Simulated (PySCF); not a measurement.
**Level dependence for `FC(F)(F)CCI`, C3H4F3I**

Cartesian coordinates in Å; atom numbers follow the order of the lines, from 1:
```xyz
11

F    -1.778    0.120    0.981
C    -1.295   -0.194   -0.227
F    -1.297   -1.529   -0.320
F    -2.147    0.275   -1.138
C     0.089    0.374   -0.434
C     1.067   -0.150    0.595
I     3.038    0.664    0.320
H     0.404    0.112   -1.455
H     0.005    1.469   -0.383
H     0.769    0.125    1.615
H     1.179   -1.239    0.534
```

Two-component X2C with spin–orbit coupling, PySCF, PBE0-D3(BJ)/def2-SVP geometry. At PBE/pcSseg-1 (x2c-TZVPall-2c with free s on I), spin–orbit X2C: σ(I, atom 7), ppm = 4947; σ(C6), ppm = 191.4; Vzz(I, atom 7), au = 12.137.

**Question.** How do these values move with PBE0/pcJ-1 (dyall-v2z on I), spin–orbit X2C; B3LYP/pcJ-1 (dyall-v2z on I), spin–orbit X2C; BHandHLYP/pcJ-1 (dyall-v2z on I), spin–orbit X2C; KT2/pcJ-1 (dyall-v2z on I), spin–orbit X2C; PBE/pcJ-1 (dyall-v2z on I), spin–orbit X2C?

**Answer.** 
```
                                           level  σ(I, atom 7), ppm  σ(C6), ppm  Vzz(I, atom 7), au  basis functions
     PBE0/pcJ-1 (dyall-v2z on I), spin–orbit X2C               5153       197.5              12.326              323
    B3LYP/pcJ-1 (dyall-v2z on I), spin–orbit X2C               5029       194.1              12.445              323
BHandHLYP/pcJ-1 (dyall-v2z on I), spin–orbit X2C               5233       202.1              12.554              323
      KT2/pcJ-1 (dyall-v2z on I), spin–orbit X2C               5058       197.4              11.755              323
      PBE/pcJ-1 (dyall-v2z on I), spin–orbit X2C               4971       191.4              12.183              323
```

σ(I, atom 7), ppm: from 4947 (PBE/pcSseg-1 (x2c-TZVPall-2c with free s on I), spin–orbit X2C) to 5233 (BHandHLYP/pcJ-1 (dyall-v2z on I), spin–orbit X2C). σ(C6), ppm: from 191.4 (PBE/pcJ-1 (dyall-v2z on I), spin–orbit X2C) to 202.1 (BHandHLYP/pcJ-1 (dyall-v2z on I), spin–orbit X2C). Vzz(I, atom 7), au: from 11.755 (KT2/pcJ-1 (dyall-v2z on I), spin–orbit X2C) to 12.554 (BHandHLYP/pcJ-1 (dyall-v2z on I), spin–orbit X2C).

Run times: 6 timed runs behind this (inputs of 11 atoms) took 55 s to 6.6 min of wall time each (median 2.6 min), on one thread of AMD EPYC 7R43 or Arm Neoverse V1. Of these: KT2/pcJ-1 I:dyall-v2z NMR shielding, 92 s; PBE/pcJ-1 I:dyall-v2z NMR shielding, 1.7 min; PBE0/pcJ-1 I:dyall-v2z NMR shielding, 3.6 min; B3LYP/pcJ-1 I:dyall-v2z NMR shielding, 5.9 min; BHandHLYP/pcJ-1 I:dyall-v2z NMR shielding, 6.6 min. This isn't a like-for-like benchmark. The hosts were shared, so the times are rough.
